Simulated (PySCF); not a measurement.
Nuclear quadrupole coupling in `CCN(C)c1ccc(C)cc1`

Compound: C10H15N.
Cartesian coordinates in Å at the PBE0-D3(BJ)/def2-SVP level; atoms count from 1:
```
atom  x, y, z in Å
C1     2.982   -0.013   -1.299
C2     2.333    1.072   -0.448
N3     1.428    0.575    0.562
C4     1.965    0.226    1.849
C5     0.127    0.233    0.252
C6    -0.413    0.413   -1.040
C7    -1.732    0.081   -1.320
C8    -2.590   -0.452   -0.352
C9    -4.001   -0.845   -0.681
C10   -2.053   -0.632    0.926
C11   -0.736   -0.306    1.230
H12    3.575   -0.699   -0.675
H13    2.222   -0.612   -1.823
H14    3.653    0.426   -2.053
H15    1.797    1.790   -1.089
H16    3.111    1.662    0.062
H17    1.456    0.761    2.672
H18    3.027    0.500    1.884
H19    1.890   -0.857    2.063
H20    0.202    0.816   -1.844
H21   -2.105    0.241   -2.337
H22   -4.051   -1.869   -1.091
H23   -4.442   -0.175   -1.434
H24   -4.644   -0.822    0.211
H25   -2.686   -1.041    1.719
H26   -0.382   -0.464    2.248
```

Field gradients from the PBE0/pcSseg-1 density (PySCF, non-relativistic), principal values in atomic units, ordered |Vxx| ≤ |Vyy| ≤ |Vzz|:

```
atom     Vxx     Vyy      Vzz
  N3  0.6204  0.6626  -1.2829
```

Task: Find the asymmetry η = (Vxx − Vyy)/Vzz and the couplings χ = eQV/h (234.96 MHz × Q in barn × V in au), with Q(14N) = 0.02044 b.

Result: 
```
atom            environment  nucleus     η  χzz (MHz)  χxx (MHz)  χyy (MHz)
  N3  aniline-type nitrogen      14N  0.03      -6.16       2.98       3.18
```

The gradient is axial or nearly so (η below 0.05) at N3. 

Task: What is Vzz at N3 in SI units (1 au = 9.71736 × 10²¹ V/m²)?

Result: -1.2829 au = -12.467 × 10²¹ V/m².

Task: And the gradient at the other heavy atoms, for which no coupling is worked out here?

Result: 
```tsv
atom	environment	Vzz (au)	η
C1	methyl carbon	0.041	0.60
C2	sp3 carbon bound to nitrogen	0.253	0.34
C4	N-methyl carbon	0.245	0.08
C5	aromatic carbon bearing nitrogen	-0.288	0.71
C6	aromatic CH carbon	0.181	0.46
C7	aromatic CH carbon	0.297	0.29
C8	substituted aromatic carbon	0.227	0.47
C9	benzylic-type carbon	0.049	0.23
C10	aromatic CH carbon	0.298	0.29
C11	aromatic CH carbon	0.184	0.42
```

Were the hydrogens deuterons (Q(2H) = 0.00286 b), χzz would run from 185 kHz (H19) to 209 kHz (H20 and H26).

Isolated species at its PBE0-D3(BJ)/def2-SVP geometry (one conformer only). These gradients aren't converged with respect to the basis.

The run behind these numbers computed NMR shieldings as well. The run took 82 s wall, 3.2 min CPU on 2 threads of an AMD EPYC, shared host with 64 logical CPUs at a one-minute load of 63, and the process peaked at 2.0 GiB of memory.
